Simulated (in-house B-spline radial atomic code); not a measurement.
Configurations of Mt8+, with energies counted from [Rn] 5f14 6d1. Method: Dirac-Hartree-Fock, average of configuration, Fermi nucleus of rms radius 6.01962 fm. Calculated with a B-spline radial code for spherical atoms. Energies include first-order Breit, QED and recoil terms.

Occupations are held fixed; configurations that lie above the ionisation limit could autoionise.

| configuration | E - E(ref) (eV) | highest orbital | its <r> (bohr) |
| --- | --- | --- | --- |
| [Rn] 5f14 6g1 | 73.989 | 6g7/2 | 4.257 |
| [Rn] 5f14 10p1 | 83.153 | 10p3/2 | 7.909 |
| [Rn] 5f13 6d1 8s1 | 110.59 | 8s1/2 | 3.326 |
| [Rn] 5f13 6d1 8p1 | 118.9 | 8p3/2 | 3.917 |
| [Xe] 4f14 5d10 5f14 5g1 6s2 6p5 6d1 | 120.09 | 5g7/2 | 2.633 |
| [Rn] 5f13 6d1 9p1 | 134.28 | 9p3/2 | 5.727 |
| [Rn] 5f13 6d1 10s1 | 140.45 | 10s1/2 | 6.982 |
| [Rn] 5f13 6d1 8g1 | 148.11 | 8g7/2 | 8.41 |
| [Xe] 4f13 5d10 5f14 6s2 6p6 6d1 6g1 | 972.57 | 6g7/2 | 4.106 |
| [Xe] 4f13 5d10 5f14 6s2 6p6 6d1 9p1 | 973.15 | 9p3/2 | 5.715 |
| [Xe] 4f13 5d10 5f14 6s2 6p6 6d1 9g1 | 991.02 | 9g9/2 | 11.06 |

Q: Order these further configurations by energy, lowest first.
A. [Xe] 4f14 5d10 5f14 6s2 6p5 6d1 9f1
B. [Xe] 4f13 5d10 5f14 6s2 6p6 6d1 8p1
C. [Rn] 5f14 9p1
D. [Rn] 5f14 10f1
E. [Rn] 5f14 7p1

A: E (29.013 eV), C (74.281 eV), D (90.372 eV), A (145.31 eV), B (957.71 eV).

Q: How far above the reference does [Xe] 4f14 5d10 5f14 6s2 6p5 6d1 8g1 lie?

A: 147.92 eV; its least bound orbital is 8g7/2 with <r> = 8.494 bohr.

Q: How far above the reference does [Rn] 5f14 10g1 lie?

A: 94.923 eV; its least bound orbital is 10g7/2 with <r> = 14.3 bohr.

Q: How far above the reference does [Xe] 4f14 5d10 5f14 6s2 6p5 6d1 9g1 lie?

A: 151.89 eV; its least bound orbital is 9g7/2 with <r> = 11.18 bohr.

Q: One of these lies 143.2 eV from the reference. Which?
A. [Xe] 4f14 5d10 5f14 6s2 6p5 6d1 10g1
B. [Rn] 5f13 6d1 10p1
C. [Xe] 4f14 5d10 5f14 6s2 6p5 6d1 6g1

A: B.

Run times: 23 timed runs behind this took 1.6 to 2.8 s of wall time each (median 2 s), on one thread (processor not recorded).
